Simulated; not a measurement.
Relaxation path of [B3H4O3]+ (intended: SMILES B1OB[OH+]BO1) (positions of B5 and O6 exchanged). Level of theory: PBE/def2-TZVP, restricted.

SMILES: B1OB[OH+]BO1
```xyz
10

B     -1.0596     1.1757    -0.2758
O     -1.4541    -0.1238    -0.0909
B     -0.6601    -1.1350     0.1503
O      0.7533    -0.8358     0.2036
B      0.2887     1.4180    -0.2201
O      1.2170     0.5202    -0.0080
H     -1.8273     2.0234    -0.4866
H     -1.0093    -2.2337     0.3175
H      1.3883    -1.5382     0.4062
H      2.3632     0.7291     0.0039
```
Charge +1, spin multiplicity 1.

Energy above the end point at the optimiser's evaluations (trial steps that it rejected included):

```
evaluation  kcal/mol
----------  --------
1             235.55
2             111.47
3              59.24
4              39.58
5              31.39
7              23.36
8              20.56
9              18.56
10             16.40
11             13.32
12              8.94
13              4.94
14              2.98
15              2.84
16              0.74
18              0.01
19              0.00
20              0.00
21              0.00
22              0.00
```

Distances along the way (Å):

```
evaluation  B1–O6  B5–H10  B1–B5  O6–H10
----------  -----  ------  -----  ------
1            2.38    2.20   1.37    1.17
5            2.91    2.11   1.77    0.97
9            3.00    2.14   1.74    0.98
13           2.97    2.06   1.74    0.99
17           2.94    1.98   1.73    0.98
22           2.93    1.98   1.73    0.98
```

Outcome: it rearranges, SMILES OB1BOB[OH+]1; minimum (Cs). Another start of this set ends 31.7 kcal/mol lower at this level (the intended structure, SMILES B1OB[OH+]BO1; C2v).
